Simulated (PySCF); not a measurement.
A PySCF script (with the pyscf-properties extension) for the NMR shieldings of `InChI=1S/C4H12Si2/c1-5-6-4-2-3-4/h4H,2-3,5-6H2,1H3`, on a PBE0-D3(BJ)/def2-SVP geometry:

```python
import basis_set_exchange as bse
import numpy as np
from pyscf import gto, dft
from pyscf.prop import nmr

atoms = """
C     2.579564   -0.664465   -0.277263
Si    1.701473    0.816516    0.497015
Si   -0.121066    1.537541   -0.804912
C    -1.617139    0.428956   -0.592765
C    -2.012406   -0.093646    0.767416
C    -1.481058   -1.037033   -0.259971
H     3.458073   -0.951159    0.320864
H     1.913318   -1.537679   -0.345045
H     2.921333   -0.418987   -1.294322
H     1.242464    0.469510    1.882440
H     2.665107    1.956995    0.626359
H     0.313226    1.551078   -2.241492
H    -0.473427    2.947718   -0.437543
H    -2.456615    0.678295   -1.252682
H    -1.376022    0.148048    1.624694
H    -3.078749   -0.133279    1.005527
H    -2.176285   -1.733976   -0.735850
H    -0.478351   -1.450801   -0.112552
"""
names = dict.fromkeys(["C", "Si", "H"], "pcSseg-1")
basis = {el: gto.basis.parse(bse.get_basis(n, elements=[el], fmt="nwchem")) for el, n in names.items()}
mol = gto.M(atom=atoms, basis=basis, charge=0, verbose=0)
mf = dft.RKS(mol, xc="GGA_XC_KT3")
mf.grids.level = 2
mf.grids.alignment = dft.numint.BLKSIZE   # the property module wants whole blocks of grid points
mf.conv_tol = 1e-9
mf.kernel()

calc = nmr.RKS(mf)   # GIAO
sigma = calc.kernel()   # uncoupled for a functional without exact exchange
for i, s in enumerate(sigma):   # ppm
    w = np.linalg.eigvalsh((s + s.T) / 2)
    print("%2d %-2s iso %8.1f  s11 %8.1f  s22 %8.1f  s33 %8.1f" % (i, mol.atom_pure_symbol(i), w.mean(), *w))
```

**Question.** What are the results?

**Answer.** 
```
 0 C  iso    188.0  s11    181.9  s22    189.4  s33    192.7
 1 Si iso    439.6  s11    410.4  s22    419.7  s33    488.8
 2 Si iso    422.3  s11    388.4  s22    405.3  s33    473.1
 3 C  iso    189.7  s11    158.0  s22    182.5  s33    228.6
 4 C  iso    177.9  s11    151.7  s22    170.2  s33    211.8
 5 C  iso    176.2  s11    148.3  s22    169.2  s33    211.1
 6 H  iso     30.8  s11     26.0  s22     27.7  s33     38.7
 7 H  iso     31.3  s11     26.1  s22     30.8  s33     37.0
 8 H  iso     31.1  s11     26.8  s22     28.8  s33     37.7
 9 H  iso     27.7  s11     24.5  s22     27.1  s33     31.6
10 H  iso     27.8  s11     24.0  s22     26.0  s33     33.3
11 H  iso     27.2  s11     24.1  s22     25.2  s33     32.3
12 H  iso     27.3  s11     23.5  s22     25.3  s33     32.9
13 H  iso     31.4  s11     23.8  s22     28.0  s33     42.5
14 H  iso     30.9  s11     24.2  s22     29.8  s33     38.8
15 H  iso     30.7  s11     24.7  s22     26.5  s33     40.8
16 H  iso     30.6  s11     24.6  s22     26.6  s33     40.7
17 H  iso     31.2  s11     24.1  s22     29.7  s33     39.8
```

These numbers come from an equivalent density-fitted implementation of the same equations, which agrees with the script to about 0.01 ppm for H and up to a few tenths of a ppm for heavy atoms, so last digits may differ.

**Question.** Turn these shieldings into chemical shifts. δ = σ(ref) − σ, references computed at the same level: TMS for ¹³C (σref 182.31) and ²⁹Si (σref 365.51) and ¹H (σref 31.32).

**Answer.** Averaging equivalent atoms: C 4/5: 5.3; C 0: -5.7; C 3: -7.4; Si 2: -56.8; Si 1: -74.1; H 11/12: 4.09; H 9/10: 3.59; H 15/16: 0.68; H 6/7/8: 0.26; H 14/17: 0.26; H 13: -0.10 ppm. 

Size and cost of the density-fitted run: 176 basis functions, 47 s wall time on 1 thread of an Arm Neoverse N1, shared host.
